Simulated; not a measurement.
Am4+, 91 electrons, occupied as [Hg] 5f5 6p5.5 6d0.5 (fractional occupations, a model configuration). Method: scalar-relativistic Kohn-Sham, PW91, spin-polarised, spherical densities, point nucleus; open shells are filled with parallel spins first (spin-orbit coupling, left out, can overturn this in heavy ions); computed with a radial shooting solver on a logarithmic mesh with Libxc functionals.

Local quantities along the radius. ELF = 1/(1 + alpha^2) is the electron localisation function; alpha = (tau - tau_W)/tau_unif compares the Pauli kinetic energy density with that of the uniform gas (summed over spins); -r V(r) is the screened charge that the Kohn-Sham potential of spin up presents (atomic units). tau is taken from the large components.

r (bohr),ELF,alpha,-r V(r)
0.0009718,1.000,0.01989,94.39
0.001122,1.000,0.02145,94.28
0.001307,0.999,0.02345,94.15
0.001521,0.999,0.02591,94.00
0.001771,0.999,0.02897,93.82
0.002061,0.999,0.03286,93.62
0.0024,0.999,0.03787,93.39
0.002794,0.998,0.04443,93.11
0.003253,0.997,0.05322,92.80
0.003786,0.996,0.06524,92.44
0.004373,0.993,0.08104,92.05
0.005091,0.989,0.1048,91.58
0.005926,0.981,0.1398,91.05
0.006899,0.964,0.1926,90.44
0.008032,0.930,0.2741,89.75
0.00935,0.862,0.4002,88.97
0.01089,0.741,0.5908,88.09
0.01267,0.577,0.8563,87.09
0.01475,0.426,1.160,85.96
0.01704,0.347,1.373,84.77
0.01983,0.344,1.382,83.36
0.02309,0.421,1.173,81.82
0.02688,0.552,0.9003,80.11
0.03129,0.674,0.6948,78.21
0.03643,0.739,0.5938,76.11
0.04241,0.734,0.6016,73.81
0.04937,0.648,0.7371,71.29
0.05748,0.490,1.019,68.56
0.06638,0.369,1.307,65.77
0.07728,0.367,1.312,62.64
0.08997,0.497,1.006,59.36
0.1047,0.648,0.7364,55.90
0.1219,0.704,0.6481,52.26
0.1419,0.625,0.7750,48.49
0.1652,0.421,1.173,44.62
0.1924,0.310,1.493,40.68
0.224,0.427,1.158,36.81
0.2586,0.625,0.7746,33.18
0.3011,0.715,0.6312,29.47
0.3505,0.662,0.7145,25.96
0.4081,0.470,1.062,22.73
0.4751,0.310,1.492,19.76
0.553,0.388,1.257,17.12
0.6438,0.590,0.8343,14.76
0.7495,0.641,0.7479,12.60
0.8726,0.548,0.9084,10.70
1.008,0.437,1.135,9.181
1.173,0.418,1.181,7.896
1.366,0.502,0.9950,6.903
1.59,0.584,0.8438,6.147
1.851,0.574,0.8622,5.585
2.155,0.447,1.113,5.166
2.508,0.239,1.785,4.835
2.92,0.079,3.415,4.598
3.4,0.018,7.315,4.514
3.926,0.004,15.70,4.602
4.571,0.001,37.50,4.396
5.321,0.000,106.6,4.071
6.195,0.000,384.5,4.007

On this mesh the ELF has minima near r = 0.020, 0.077, 0.19, 0.48, 1.2 bohr, which separate the shells, and maxima near 0.036 (0.74), 0.12 (0.70), 0.30 (0.72), 0.75 (0.64), 1.6 (0.58).

Timing: the run behind this took 0.4 s (wall time) on one thread (processor not recorded).
